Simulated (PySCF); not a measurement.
Mapped SMILES: `[CH:1]#[C:2][BH:3][PH2:4]` (H(Xn): hydrogen on atom n).

Geometry: PBE0-D3(BJ)/def2-SVP; GIAO shifts from PySCF, gas phase, non-relativistic, averaged over equivalent atoms.

At mPW1PW91/pcSseg-2 (207 basis functions, 12 s wall time on 1 thread of an x86-64 server CPU, shared host):
```
atoms  δ (ppm)
   C1    145.8
   C2     96.8
   B3     76.6
   P4   -149.2
H(B3)     7.62
H(C1)     5.58
H(P4)     3.67
```

Referencing at the same level of theory: 13C (183.53 ppm) and 1H (31.29 ppm) against TMS; 11B (99.12 ppm) vs BF3·OEt2; H3PO4 for 31P (294.97 ppm).

Question: Estimate the result of repeating the calculation with OPBE/pcSseg-2.

Answer: 
| atoms | δ at OPBE/pcSseg-2 | change |
| --- | --- | --- |
| C1 | 139.1 | -6.7 |
| C2 | 100.2 | +3.4 |
| B3 | 69.1 | -7.5 |
| P4 | -144.6 | +4.6 |
| H(B3) | 7.73 | +0.11 |
| H(C1) | 5.62 | +0.04 |
| H(P4) | 3.88 | +0.21 |

Shifts are taken against calculated references (same method and geometry level): 13C (σref 184.41), 1H (σref 31.20) against TMS; BF3·OEt2 for 11B (σref 97.73); 31P (σref 312.45) vs H3PO4.

The largest change is at B3 (boron bonded to C, P, H). Cost: 207 basis functions, 31 s wall time on 1 thread of an Arm Neoverse N1, shared host.

A carbon bonded to boron is broadened by the quadrupolar boron nucleus and is often missing from a measured spectrum. Experimental scales use liquid or dissolved standards, which lie at an offset from isolated H3PO4.
